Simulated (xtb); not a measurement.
Here is a job for xtb.
```
$ xtb mol.xyz --gfn 2 --chrg 1 --alpb methanol --json

# file mol.xyz
5

P     -0.00000000    -0.00000000    -0.00000000
H     -0.00987336     1.28259337    -0.49515063
H      1.12686123    -0.65279636    -0.44086058
H     -1.11826107    -0.66909633    -0.43831456
H      0.00127320     0.03929932     1.37432577
```

### Question
What is the computed total energy (GFN2-xTB with ALPB(methanol) (xtb))?

### Answer
-4.182340 Ha

### Question
Predict the HOMO-LUMO gap from GFN2-xTB with ALPB(methanol).

### Answer
8.27 eV

### Question
What partial charges in atom order does GFN2-xTB with ALPB(methanol) give?

### Answer
P1 0.26, H2 0.18, H3 0.18, H4 0.18, H5 0.18
